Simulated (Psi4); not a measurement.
AgCl, charge -1, doublet, geometry from GFN2-xTB (such geometries of metal compounds can be far from the true shape) (the multiplicity is a formal guess) (core potentials on Ag) (a gas-phase anion, which may not be bound at this level).

Psi4 was given this input:
```
memory 2 GB

molecule mol {
-1 2
  Ag   -0.000000   -0.000000   -0.720107
  Cl    0.000000    0.000000    1.990884
}

set basis def2-svp
set reference uks

energy('pbe')
print_variables()
```

Task: Give the number of basis functions at the level PBE/def2-SVP (Psi4 1.11).

Result: 49

Task: What is the computed nuclear repulsion energy (PBE/def2-SVP)?

Result: 63.0486 Eh

The nuclear repulsion energy follows from the geometry and the nuclear charges alone, with silver's charge reduced by the core electrons that its core potential replaces.

Neither value depends on the state on which the SCF converged.
